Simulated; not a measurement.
Results of a calculation; reference values are marked as such.
Th IV, configuration [Rn] 5f1.

Code: a radial shooting solver on a logarithmic mesh with Libxc functionals. Model: scalar-relativistic Kohn-Sham, B86b exchange with PBE correlation, spin-polarised, spherical densities, finite nucleus; open shells are filled with parallel spins first (spin-orbit coupling, left out, can overturn this in heavy ions); Fermi nuclear charge, rms radius 5.7848 fm.

Energy parts (eV):
part                       energy
total                  -719301.12
kinetic                 837507.46
electron-nucleus      -1811525.54
Hartree                 267086.23
exchange-correlation    -12369.27

Orbitals (lengths in bohr, moments of r in powers of bohr; r(90%) holds 90 % of the orbital's charge):
orbital  occ.  eigenvalue (eV)  r(90%)      <r^2>   <1/r>
1s up       1        -109936.5  0.0261  0.0002786   117.9
1s down     1        -109936.5  0.0261  0.0002786   117.9
2s up       1        -20403.20  0.0924   0.004173   27.78
2s down     1        -20403.20  0.0924   0.004173   27.78
2p up       3        -17089.73  0.0897   0.003689   23.49
2p down     3        -17089.73  0.0897   0.003689   23.49
3s up       1        -5127.297   0.224    0.02673   10.26
3s down     1        -5127.227   0.224    0.02673   10.26
3p up       3        -4201.524   0.234    0.02842   9.045
3p down     3        -4201.451   0.234    0.02842   9.045
3d up       5        -3368.082   0.220    0.02364   8.413
3d down     5        -3368.027   0.220    0.02364   8.413
4s up       1        -1302.412   0.474     0.1242   4.469
4s down     1        -1302.365   0.474     0.1242   4.469
4p up       3        -999.5350   0.515     0.1442   3.953
4p down     3        -999.4968   0.515     0.1442   3.953
4d up       5        -684.4571   0.549     0.1581   3.570
4d down     5        -684.4165   0.549     0.1581   3.570
4f up       7        -347.1313   0.576     0.1610   3.221
4f down     7        -347.0647   0.576     0.1610   3.221
5s up       1        -300.6814   0.986     0.5445   1.992
5s down     1        -300.4385   0.985     0.5439   1.993
5p up       3        -208.5317    1.12     0.6930   1.722
5p down     3        -208.1894    1.12     0.6920   1.723
5d up       5        -109.1509    1.36     0.9878   1.415
5d down     5        -108.6825    1.36     0.9860   1.416
5f up       1         -22.9676    2.53      3.007  0.8400
5f down     0         -22.4234    2.55      3.046  0.8373
6s up       1         -65.3675    2.19      2.654  0.8497
6s down     1         -64.7794    2.19      2.660  0.8486
6p up       3         -43.1133    2.67      3.898  0.6886
6p down     3         -42.6143    2.68      3.919  0.6865
6d up       0         -21.6408    3.87      7.908  0.4768
6d down     0         -21.3149    3.89      7.986  0.4738
7s up       0         -21.0145    4.77      12.81  0.3746
7s down     0         -20.7717    4.78      12.86  0.3736

The highest occupied level is 5f up at -22.968 eV. For comparison, the ionisation energy in NIST's Atomic Spectra Database is 28.65 eV (measured). In exact Kohn-Sham theory the highest level is minus the ionisation energy, but local and semilocal functionals leave it too shallow, through self-interaction and a potential that decays too fast; potentials with the right tail come closer. The spin density at the nucleus is -3.737 e/bohr^3 (1s 0.010, 2s -0.143, 3s -1.457, 4s 1.465, 5s -7.402, 6s 3.791). The density falls to 0.001 e/bohr^3 at r = 3.67 bohr.

The run behind this needed 0.37 s on one thread (processor not recorded).
